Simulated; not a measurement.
System: C$_{4}$H$_{9}$O, net charge 0, doublet state. It need not be the lowest isomer of its formula. 
Structure (B3LYP-D3(BJ)/def2-TZVP minimum search):
```xyz
14

C     -1.5872    -0.8095    -0.3891
C     -0.4879     0.0590     0.2198
C     -0.4238     1.4392    -0.4280
C      0.8632    -0.6557     0.1177
O      1.9248    -0.0221     0.6858
H     -2.5630    -0.3325    -0.2864
H     -1.6419    -1.7883     0.0932
H     -1.4097    -0.9716    -1.4562
H     -0.6949     0.1855     1.2881
H     -0.2590     1.3528    -1.5063
H      0.3920     2.0276    -0.0074
H     -1.3554     1.9872    -0.2768
H      0.8081    -1.6941     0.4940
H      1.1405    -0.7875    -0.9512
```
Charge 0, spin multiplicity 2.

Atomisation energy built up term by term with the program (kcal/mol; UHF references for open shells; valence terms freeze the core; atomic spin-orbit terms are left out). Basis-set limits of correlation are two-point, X^-3; Hartree-Fock from the larger set.

```
term                                          basis  kcal/mol
-----------------------  --------------------------  --------
Hartree-Fock                                cc-pVQZ    966.62
CCSD correlation               CBS(cc-pVTZ,cc-pVQZ)    302.08
(T)                            CBS(cc-pVTZ,cc-pVQZ)     17.38
core correlation                          cc-pwCVTZ      4.73
scalar relativity (X2C)  cc-pVTZ-DK against cc-pVTZ     -0.90
sum: De                                                1289.9
```

(T) makes 1.4 % of the CCSD(T) atomisation energy; under 5 % is typical of single-reference molecules.
